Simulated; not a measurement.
Consider the redistribution: `C[S][Sn][OH]` + `[F][GeH3]` → `C[S][Sn][F]` + `[OH][GeH3]`.

Program: an electronic-structure code. Geometries: PBE0-D4/def2-TZVP. ΔE: electronic, gas phase. CBS: MP2 limit from def2 TZ/QZ plus the TZ coupled-cluster correction, frozen cores. def2 core potentials past Kr. For Ge, Sn outer-core shells are correlated without core-valence functions, which leaves a few kJ/mol of doubt a bond. Scalar relativity is left out up to krypton. One conformer a species, not always the lowest.

```json
{"species": "`C[S][Sn][OH]`", "CCSD(T)/def2-TZVPP energy (Eh)": "-727.02244"}
{"species": "`[F][GeH3]`", "CCSD(T)/def2-TZVPP energy (Eh)": "-2177.16998"}
{"species": "`C[S][Sn][F]`", "CCSD(T)/def2-TZVPP energy (Eh)": "-751.04483"}
{"species": "`[OH][GeH3]`", "CCSD(T)/def2-TZVPP energy (Eh)": "-2153.15031"}
```

Question: Work out ΔE.

Answer: ΔE = (-751.04483) + (-2153.15031) − (-727.02244) − (-2177.16998) = -0.00272 Eh = -7.1 kJ/mol. CCSD(T)/CBS gives -10.3 kJ/mol.

Question: What do rigid-rotor, harmonic-oscillator terms from PBE0-D4/def2-TZVP frequencies (298.15 K, 1 bar) make of the CCSD(T)/CBS value? (Best estimate.)

Answer: Computed: ΔZPE = +0.3 kJ/mol, ΔH = -9.6 kJ/mol, ΔS = 13 J/(mol·K), ΔG = -13.4 kJ/mol.

Largest T1 diagnostic among the species: 0.016.

Leaving LDA and LC-ωPBE aside and taking each functional with its dispersion term where it has one, the values, not all of them listed here, spread over 3.6 kJ/mol, from B97M-V to PBE-QIDH. In def2-TZVPP, CCSD(T) changes the Hartree–Fock value by +3.2 kJ/mol (the triples alone add +0.5 kJ/mol) and MP2 changes it by +4.6 kJ/mol.

Wall-clock times of runs on species here (5 to 8 atoms): LC-wPBE/def2-TZVPP single point, 0.4 s on 4 threads; B97M-V/def2-TZVPP single point (4 runs), 1.1 to 13 s each on 2 to 4 threads; PBE0-D4/def2-TZVP relaxation (4 runs), 2.2 to 37 s each on 2 to 4 threads; PBE0-D4/def2-TZVP vibrational analysis (4 runs), 11 s to 2.3 min each on 2 to 4 threads. They ran on Intel Xeon 6975P-C or Intel Xeon Platinum 8259CL (where recorded). Some hosts were shared, so the times are rough. The program was a development build.
